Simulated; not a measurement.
Calculated with an electronic-structure code (gas phase, PBE0-D4/def2-TZVP geometries, no zero-point term in ΔE). CBS: MP2 limit from def2 TZ/QZ plus the TZ coupled-cluster correction, frozen cores. Functionals use def2-TZVPP. B3LYP here is the variant with VWN-RPA as its local correlation; programs differ in this. def2 core potentials past Kr. For Te outer-core shells are correlated without core-valence functions, which leaves a few kJ/mol of doubt a bond. Each species was taken in one conformer, which may not be the lowest.

Reaction (formal exchange of groups at a Te–C bond): `FC(F)(F)[TeH]` + `C[SiH]1[O][Al]1[OH]` → `C[SiH]1[O][Al]1[TeH]` + `OC(F)(F)F`

`FC(F)(F)[TeH]`:

Cartesian coordinates in Å:
```
F -0.131 1.329 0.690
C 0.370 0.132 0.391
F -0.063 -0.721 1.317
F 1.700 0.206 0.489
Te -0.131 -0.501 -1.628
H -1.745 -0.444 -1.259
```

`C[SiH]1[O][Al]1[OH]`:

```xyz
10

C     0.157    1.179   -1.553
Si   -0.402   -0.318   -0.599
O     0.802   -1.198    0.175
Al   -0.092   -0.795    1.608
O     0.261   -1.209    3.202
H     0.775    1.844   -0.949
H    -0.708    1.740   -1.918
H     0.737    0.856   -2.423
H    -1.266   -1.131   -1.505
H    -0.263   -0.967    3.962
```

`C[SiH]1[O][Al]1[TeH]`:

```xyz
10

C    -0.778    0.088   -1.901
Si    0.033    0.819   -0.394
O    -0.484    0.219    1.084
Al    1.188   -0.268    1.248
Te    2.211   -1.513    3.196
H    -1.825    0.405   -1.942
H    -0.283    0.446   -2.808
H    -0.744   -1.003   -1.893
H    -0.031    2.306   -0.501
H     0.714   -1.498    3.912
```

`OC(F)(F)F`:

```xyz
6

O     0.121    0.045   -1.083
C    -0.209   -0.026    0.214
F     0.365   -1.070    0.828
F    -1.519   -0.151    0.308
F     0.165    1.067    0.894
H     1.077    0.136   -1.160
```

**Question.** Is it downhill or uphill in electronic energy at CCSD(T)/CBS, and by how much? (Estimate.)

**Answer.** The program gave: Downhill: ΔE = -0.28 eV.

**Question.** What do these levels give: PBE-D4, PBE0-D4, ωB97M-V, r2SCAN, PBE0, B3LYP, MP2/def2-TZVPP, CCSD/def2-TZVPP, CCSD(T)/def2-TZVPP, HF/CBS(def2), MP2/CBS(def2), CCSD/CBS(def2)? (An estimate is asked.)

**Answer.** Computed: PBE-D4 -0.28, PBE0-D4 -0.44, ωB97M-V -0.28, r2SCAN -0.32, PBE0 -0.44, B3LYP -0.21, MP2/def2-TZVPP -0.33, CCSD/def2-TZVPP -0.36, CCSD(T)/def2-TZVPP -0.35, HF/CBS(def2) -0.54, MP2/CBS(def2) -0.26, CCSD/CBS(def2) -0.30 eV.

Largest T1 diagnostic among the species: 0.014.

From PBE to PBE0 (25 % exact exchange), in def2-TZVPP and without D4, ΔE moves by −0.15 eV. In def2-TZVPP, CCSD(T) changes the Hartree–Fock value by +0.23 eV (the triples alone add +0.02 eV) and MP2 changes it by +0.25 eV.

Wall-clock times of runs on species here (6 to 10 atoms): PBE-D4/def2-TZVPP single point (4 runs), 1 to 3.5 s each; PBE0-D4/def2-TZVPP single point (4 runs), 0.9 to 4.5 s each; B97M-V/def2-TZVPP single point (2 runs), 2.2 to 3.9 s each; PBE0-D4/def2-TZVP relaxation (4 runs), 9 to 35 s each; PBE0-D4/def2-TZVP vibrational analysis (2 runs), 35 to 60 s each; CCSD(T)/def2-TZVPP single point (4 runs), 26 s to 5.2 min each. They ran on 2 to 4 threads of Arm Neoverse V1 (where recorded). Some hosts were shared, so the times are rough. The program was a development build.
